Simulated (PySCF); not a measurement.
Isomers of C6H13NOSi.

All values: PBE0/pcSseg-1 (PySCF) at GFN2-xTB geometries, gas phase, one conformer each.

(1) Rank by the highest Hirshfeld charge on any atom, lowest value first.
A. `[H]/[N:7]=[CH:6]/[C@H:5]1[CH2:4][Si:2]([CH3:1])([CH3:3])[O:9][CH2:8]1` with C4–C5–C6–N7 115°, C1–Si2–C4–C5 96°, Si2–C4–C5–C6 155°, C4–C5–C8–O9 -38°, C5–C8–O9–Si2 24°
B. `[NH2:1][CH2:2][CH2:3][SiH2:4][O:5][C@:6]12[CH2:7][C@H:8]1[CH2:9]2` with H–N1–C2–C3 60° and -59°, N1–C2–C3–Si4 -179°, C2–C3–Si4–O5 56°, C3–Si4–O5–C6 177°, Si4–O5–C6–C7 33°
C. `[CH2:1]=[N:2][SiH2:3][C@@H:4]([CH3:5])[CH2:6][C:7]([CH3:8])=[O:9]` with C1–N2–Si3–C4 -120°, N2–Si3–C4–C5 101°, Si3–C4–C6–C7 -48°, C4–C6–C7–C8 -153°
D. `[CH3:1][NH:2][C:3](=[O:4])[C@@H:5]([CH3:6])/[CH:7]=[CH:8]/[SiH3:9]` with C1–N2–C3–O4 -1°, N2–C3–C5–C6 180°, C3–C5–C7–C8 108°
E. `[CH2:1]=[CH:2][CH2:3][N:4]([CH3:5])[Si@H:6]([OH:7])[CH:8]=[CH2:9]` with C1–C2–C3–N4 130°, C2–C3–N4–C5 -70°, C3–N4–Si6–O7 -37°, N4–Si6–O7–H -59°, N4–Si6–C8–C9 -100°
F. `[CH3:1][O:2][C:3]1=[CH:4][C@@H:5]([CH2:6][NH2:7])[SiH2:8][CH2:9]1` with C1–O2–C3–C4 -1°, C4–C5–C6–N7 -171°, C5–C6–N7–H -59° and -178°

(2) Rank by the highest IAO charge on any atom, highest value first.
A. `[CH3:1][NH:2][C:3](=[O:4])[C@@H:5]([CH3:6])/[CH:7]=[CH:8]/[SiH3:9]` with C1–N2–C3–O4 -1°, N2–C3–C5–C6 180°, C3–C5–C7–C8 108°
B. `[CH3:1][CH:2]([CH3:3])[NH:4][Si@@H:5]1[CH:6]=[CH:7][CH2:8][O:9]1` with C1–C2–N4–Si5 88°, C2–N4–Si5–C6 -91°
C. `[CH2:1]=[CH:2][CH2:3][N:4]([CH3:5])[Si@H:6]([OH:7])[CH:8]=[CH2:9]` with C1–C2–C3–N4 130°, C2–C3–N4–C5 -70°, C3–N4–Si6–O7 -37°, N4–Si6–O7–H -59°, N4–Si6–C8–C9 -100°
D. `[NH2:1][CH2:2][CH2:3][SiH2:4][O:5][C@:6]12[CH2:7][C@H:8]1[CH2:9]2` with H–N1–C2–C3 60° and -59°, N1–C2–C3–Si4 -179°, C2–C3–Si4–O5 56°, C3–Si4–O5–C6 177°, Si4–O5–C6–C7 33°
E. `[CH2:1]=[CH:2][C@H:3]([CH3:4])[NH:5][SiH2:6][C:7]([CH3:8])=[O:9]` with C1–C2–C3–C4 -117°, C2–C3–N5–Si6 146°, C3–N5–Si6–C7 175°, N5–Si6–C7–C8 177°
F. `[CH2:1]=[N:2][SiH2:3][C@@H:4]([CH3:5])[CH2:6][C:7]([CH3:8])=[O:9]` with C1–N2–Si3–C4 -120°, N2–Si3–C4–C5 101°, Si3–C4–C6–C7 -48°, C4–C6–C7–C8 -153°

(3) Rank by HOMO–LUMO gap, lowest first.
A. `[CH2:1]=[N:2][SiH2:3][C@@H:4]([CH3:5])[CH2:6][C:7]([CH3:8])=[O:9]` with C1–N2–Si3–C4 -120°, N2–Si3–C4–C5 101°, Si3–C4–C6–C7 -48°, C4–C6–C7–C8 -153°
B. `[NH2:1][CH2:2][CH2:3][SiH2:4][O:5][C@:6]12[CH2:7][C@H:8]1[CH2:9]2` with H–N1–C2–C3 60° and -59°, N1–C2–C3–Si4 -179°, C2–C3–Si4–O5 56°, C3–Si4–O5–C6 177°, Si4–O5–C6–C7 33°
C. `[CH3:1][CH2:2][CH2:3][NH:4][Si@@H:5]1[CH:6]=[CH:7][CH2:8][O:9]1` with C1–C2–C3–N4 62°, C2–C3–N4–Si5 72°, C3–N4–Si5–C6 -87°
D. `[CH2:1]=[CH:2][C@H:3]([CH3:4])[NH:5][SiH2:6][C:7]([CH3:8])=[O:9]` with C1–C2–C3–C4 -117°, C2–C3–N5–Si6 146°, C3–N5–Si6–C7 175°, N5–Si6–C7–C8 177°
E. `[CH2:1]=[CH:2][CH2:3][N:4]([CH3:5])[Si@H:6]([OH:7])[CH:8]=[CH2:9]` with C1–C2–C3–N4 130°, C2–C3–N4–C5 -70°, C3–N4–Si6–O7 -37°, N4–Si6–O7–H -59°, N4–Si6–C8–C9 -100°
F. `[CH3:1][O:2][C:3]1=[CH:4][C@@H:5]([CH2:6][NH2:7])[SiH2:8][CH2:9]1` with C1–O2–C3–C4 -1°, C4–C5–C6–N7 -171°, C5–C6–N7–H -59° and -178°

Answers

(1) D (+0.311 e), C (+0.324 e), F (+0.346 e), B (+0.401 e), E (+0.429 e), A (+0.461 e).

(2) C (+1.227 e), B (+1.208 e), D (+0.998 e), F (+0.873 e), E (+0.812 e), A (+0.611 e).

(3) A (5.63 eV), D (5.82 eV), E (6.12 eV), C (6.70 eV), F (7.04 eV), B (7.26 eV).

All values together:

```json
{"SMILES": "CN(C)C(=O)C/C=C\\[SiH3]", "μ (D)": "3.32", "HOMO (eV)": "-6.96", "LUMO (eV)": "-0.67", "lowest IAO charge (e)": "-0.512 (O)", "highest IAO charge (e)": "+0.582 (Si)", "lowest Hirshfeld charge (e)": "-0.294 (O)", "highest Hirshfeld charge (e)": "+0.308 (Si)"}
{"SMILES": "C=N[SiH2][C@@H](C)CC(C)=O", "μ (D)": "2.89", "HOMO (eV)": "-6.37", "LUMO (eV)": "-0.74", "lowest IAO charge (e)": "-0.525 (N)", "highest IAO charge (e)": "+0.873 (Si)", "lowest Hirshfeld charge (e)": "-0.237 (N)", "highest Hirshfeld charge (e)": "+0.324 (Si)"}
{"SMILES": "CNC(=O)[C@@H](C)/C=C/[SiH3]", "μ (D)": "2.93", "HOMO (eV)": "-7.13", "LUMO (eV)": "-0.53", "lowest IAO charge (e)": "-0.502 (O)", "highest IAO charge (e)": "+0.611 (Si)", "lowest Hirshfeld charge (e)": "-0.276 (O)", "highest Hirshfeld charge (e)": "+0.311 (Si)"}
{"SMILES": "C=C[C@H](C)N[SiH2]C(C)=O", "μ (D)": "1.95", "HOMO (eV)": "-6.77", "LUMO (eV)": "-0.94", "lowest IAO charge (e)": "-0.681 (N)", "highest IAO charge (e)": "+0.812 (Si)", "lowest Hirshfeld charge (e)": "-0.238 (N)", "highest Hirshfeld charge (e)": "+0.344 (Si)"}
{"SMILES": "C[C@H](O)/C(=N\\[SiH3])C1CC1", "μ (D)": "2.81", "HOMO (eV)": "-6.67", "LUMO (eV)": "-0.62", "lowest IAO charge (e)": "-0.586 (N)", "highest IAO charge (e)": "+0.731 (Si)", "lowest Hirshfeld charge (e)": "-0.243 (N)", "highest Hirshfeld charge (e)": "+0.314 (Si)"}
{"SMILES": "[H]/N=C/[C@](C)(C=O)CC[SiH3]", "μ (D)": "1.44", "HOMO (eV)": "-7.34", "LUMO (eV)": "-0.85", "lowest IAO charge (e)": "-0.534 (C)", "highest IAO charge (e)": "+0.605 (Si)", "lowest Hirshfeld charge (e)": "-0.214 (O)", "highest Hirshfeld charge (e)": "+0.318 (Si)"}
{"SMILES": "COC1=C[C@@H](CN)[SiH2]C1", "μ (D)": "1.31", "HOMO (eV)": "-6.34", "LUMO (eV)": "0.69", "lowest IAO charge (e)": "-0.576 (N)", "highest IAO charge (e)": "+0.736 (Si)", "lowest Hirshfeld charge (e)": "-0.242 (N)", "highest Hirshfeld charge (e)": "+0.346 (Si)"}
{"SMILES": "CC(C)N[Si@@H]1C=CCO1", "μ (D)": "1.63", "HOMO (eV)": "-6.74", "LUMO (eV)": "-0.01", "lowest IAO charge (e)": "-0.677 (N)", "highest IAO charge (e)": "+1.208 (Si)", "lowest Hirshfeld charge (e)": "-0.236 (O)", "highest Hirshfeld charge (e)": "+0.420 (Si)"}
{"SMILES": "C=CCN(C)[Si@H](O)C=C", "μ (D)": "1.66", "HOMO (eV)": "-6.44", "LUMO (eV)": "-0.31", "lowest IAO charge (e)": "-0.786 (O)", "highest IAO charge (e)": "+1.227 (Si)", "lowest Hirshfeld charge (e)": "-0.303 (O)", "highest Hirshfeld charge (e)": "+0.429 (Si)"}
{"SMILES": "NCC[SiH2]O[C@]12C[C@H]1C2", "μ (D)": "2.03", "HOMO (eV)": "-6.52", "LUMO (eV)": "0.74", "lowest IAO charge (e)": "-0.592 (O)", "highest IAO charge (e)": "+0.998 (Si)", "lowest Hirshfeld charge (e)": "-0.244 (N)", "highest Hirshfeld charge (e)": "+0.401 (Si)"}
{"SMILES": "CCCN[Si@@H]1C=CCO1", "μ (D)": "1.88", "HOMO (eV)": "-6.76", "LUMO (eV)": "-0.06", "lowest IAO charge (e)": "-0.674 (N)", "highest IAO charge (e)": "+1.204 (Si)", "lowest Hirshfeld charge (e)": "-0.238 (N)", "highest Hirshfeld charge (e)": "+0.421 (Si)"}
{"SMILES": "[H]/N=C/[C@@H]1CO[Si](C)(C)C1", "μ (D)": "1.99", "HOMO (eV)": "-7.31", "LUMO (eV)": "-0.05", "lowest IAO charge (e)": "-0.740 (C)", "highest IAO charge (e)": "+1.263 (Si)", "lowest Hirshfeld charge (e)": "-0.241 (O)", "highest Hirshfeld charge (e)": "+0.461 (Si)"}
```

Conformers: `[CH3:1][N:2]([CH3:3])[C:4](=[O:5])[CH2:6]/[CH:7]=[CH:8]\[SiH3:9]` with C1–N2–C4–O5 5°, N2–C4–C6–C7 -75°, C4–C6–C7–C8 141°; `[CH2:1]=[N:2][SiH2:3][C@@H:4]([CH3:5])[CH2:6][C:7]([CH3:8])=[O:9]` with C1–N2–Si3–C4 -120°, N2–Si3–C4–C5 101°, Si3–C4–C6–C7 -48°, C4–C6–C7–C8 -153°; `[CH3:1][NH:2][C:3](=[O:4])[C@@H:5]([CH3:6])/[CH:7]=[CH:8]/[SiH3:9]` with C1–N2–C3–O4 -1°, N2–C3–C5–C6 180°, C3–C5–C7–C8 108°; `[CH2:1]=[CH:2][C@H:3]([CH3:4])[NH:5][SiH2:6][C:7]([CH3:8])=[O:9]` with C1–C2–C3–C4 -117°, C2–C3–N5–Si6 146°, C3–N5–Si6–C7 175°, N5–Si6–C7–C8 177°; `[CH3:1][C@H:2]([OH:3])/[C:4](=[N:5]\[SiH3:6])[CH:7]1[CH2:8][CH2:9]1` with C1–C2–O3–H -179°, C1–C2–C4–N5 95°, C2–C4–C7–C8 -148°; `[H]/[N:4]=[CH:3]/[C@:2]([CH3:1])([CH:5]=[O:6])[CH2:7][CH2:8][SiH3:9]` with C1–C2–C3–N4 -92°, C1–C2–C5–O6 -105°, C1–C2–C7–C8 -174°, C2–C7–C8–Si9 180°; `[CH3:1][O:2][C:3]1=[CH:4][C@@H:5]([CH2:6][NH2:7])[SiH2:8][CH2:9]1` with C1–O2–C3–C4 -1°, C4–C5–C6–N7 -171°, C5–C6–N7–H -59° and -178°; `[CH3:1][CH:2]([CH3:3])[NH:4][Si@@H:5]1[CH:6]=[CH:7][CH2:8][O:9]1` with C1–C2–N4–Si5 88°, C2–N4–Si5–C6 -91°; `[CH2:1]=[CH:2][CH2:3][N:4]([CH3:5])[Si@H:6]([OH:7])[CH:8]=[CH2:9]` with C1–C2–C3–N4 130°, C2–C3–N4–C5 -70°, C3–N4–Si6–O7 -37°, N4–Si6–O7–H -59°, N4–Si6–C8–C9 -100°; `[NH2:1][CH2:2][CH2:3][SiH2:4][O:5][C@:6]12[CH2:7][C@H:8]1[CH2:9]2` with H–N1–C2–C3 60° and -59°, N1–C2–C3–Si4 -179°, C2–C3–Si4–O5 56°, C3–Si4–O5–C6 177°, Si4–O5–C6–C7 33°; `[CH3:1][CH2:2][CH2:3][NH:4][Si@@H:5]1[CH:6]=[CH:7][CH2:8][O:9]1` with C1–C2–C3–N4 62°, C2–C3–N4–Si5 72°, C3–N4–Si5–C6 -87°; `[H]/[N:7]=[CH:6]/[C@H:5]1[CH2:4][Si:2]([CH3:1])([CH3:3])[O:9][CH2:8]1` with C4–C5–C6–N7 115°, C1–Si2–C4–C5 96°, Si2–C4–C5–C6 155°, C4–C5–C8–O9 -38°, C5–C8–O9–Si2 24°.

Run times: 12 timed runs behind this (PBE0/pcSseg-1 NMR shielding; inputs of 22 atoms) needed 50 s to 1.9 min of wall time each (median 86 s), on one thread of various Arm Neoverse processors. The hosts were shared with other jobs.
